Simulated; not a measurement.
Calculated with an electronic-structure code (gas phase, PBE0-D4/def2-TZVP geometries, no zero-point term in ΔE). CCSD(T)/CBS adds triple-zeta CCSD(T) − MP2 to the extrapolated MP2 energy (def2 sets, frozen cores). This one scheme is used for every species. Functionals use def2-TZVPP. Scalar relativity is left out up to krypton. One conformer a species, not always the lowest.

Consider the ligand exchange at the Si–C bond: `[SiH3]C[O][ZnH]` + `OBCl` → `[SiH3]OBCl` + `C[O][ZnH]`.

```json
{"level": "PBE", "ΔE (kJ/mol)": "-79.7"}
{"level": "HF/def2-QZVPP", "ΔE (kJ/mol)": "-126.6"}
{"level": "SCS-MP2/def2-QZVPP", "ΔE (kJ/mol)": "-107.2"}
{"level": "CCSD/CBS(def2)", "ΔE (kJ/mol)": "-102.1"}
```

Q: What does CCSD(T)/CBS give? (Best estimate.)

A: the program gave: -97.8 kJ/mol. The listed levels differ from it by 18.1, -28.8, -9.4, -4.3 kJ/mol.

Largest T1 diagnostic among the species: 0.017.

In def2-TZVPP, CCSD(T) changes the Hartree–Fock value by +27.2 kJ/mol (the triples alone add +4.4 kJ/mol) and MP2 by +23.0 kJ/mol. From PBE to PBE0 (25 % exact exchange), in def2-TZVPP and without D4, ΔE moves by −7.5 kJ/mol.

Wall-clock times of runs on species here: CCSD(T)/def2-QZVPP single point (2 runs), 11 s to 4.8 min each. They ran on 2 threads (processor not recorded), plus one NVIDIA H100 GPU for one of the runs. Some shared GPUs; development build.
